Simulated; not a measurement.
Computed with an electronic-structure code on PBE0-D4/def2-TZVP structures; ΔE is electronic, products minus reactants. CCSD(T)/CBS is the MP2 limit (def2-TZVPP, def2-QZVPP) plus CCSD(T) − MP2 in def2-TZVPP, frozen cores. Functionals use def2-TZVPP. For Ga outer-core shells are correlated without core-valence functions, which leaves a few kJ/mol of doubt a bond. Scalar relativity is left out up to krypton. One conformer a species, not always the lowest.

`BN(B)CC` + `[F][GaH][F]` → `C[CH2][Ga]([F])[F]` + `BNB`  (formal exchange of groups at a C–N bond)

Is it downhill or uphill in electronic energy at CCSD(T)/CBS, and by how much? (Estimate.)

Computed: Downhill: ΔE = -0.64 eV.

What do these levels give: revPBE-D4, r2SCAN-D4, CAM-B3LYP-D4, PBE-QIDH, r2SCAN0, HF/def2-QZVPP? (Estimate.)

Computed: revPBE-D4 -0.55, r2SCAN-D4 -0.61, CAM-B3LYP-D4 -0.57, PBE-QIDH -0.60, r2SCAN0 -0.62, HF/def2-QZVPP -0.57 eV.

Largest T1 diagnostic among the species: 0.015.

Leaving LDA and LC-ωPBE aside and taking each functional with its dispersion term where it has one, the values, not all of them listed here, spread over 0.10 eV, from B2PLYP to B97M-V. LDA lies +0.14 eV from PBE without D4. At CCSD(T), def2-SVP lies +0.16 eV from the extrapolated value and def2-TZVPP +0.06 eV. From BLYP to BHLYP (50 % exact exchange), in def2-TZVPP and without D4, ΔE moves by +0.06 eV.

Wall times of runs on species here (4 to 14 atoms): revPBE-D4/def2-TZVPP single point (4 runs), 0.55 to 2.1 s each; PBE0-D4/def2-TZVP vibrational analysis (4 runs), 9 s to 2.7 min each. They ran on 2 to 4 threads of various AMD EPYC and Arm Neoverse processors (where recorded). Some hosts were shared, so the times are rough. The program was a development build.
